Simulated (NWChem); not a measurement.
# CH$_{3}$BO; SMILES of its parts B.[C-]#[O+]

```xyz
6

B      0.0000     0.0000    -1.3336
H     -0.2590    -1.1520    -1.6412
H     -0.8682     0.8003    -1.6412
H      1.1272     0.3518    -1.6412
O      0.0000     0.0000     1.3175
C      0.0000     0.0000     0.1856
```
Atoms are numbered in this order, from 1.

Computed with NWChem. Pople sets run with spherical d functions. All runs use the structure optimised with PBE0/def2-SVP. Vzz is the largest principal value of the second derivative of the potential at the nucleus (NWChem prints the opposite sign); η is the asymmetry. Non-relativistic.

For level B3LYP/6-31G*:

| Property | Result |
|---|---|
| Vzz B1 (a.u.) | 0.156 |
| Vzz O5 (a.u.) | -0.115 |

Problem. What are these values for level Hartree-Fock/def2-TZVP?

Solution. 
* **Vzz B1 (a.u.)**: 0.187
* **Vzz O5 (a.u.)**: -0.372
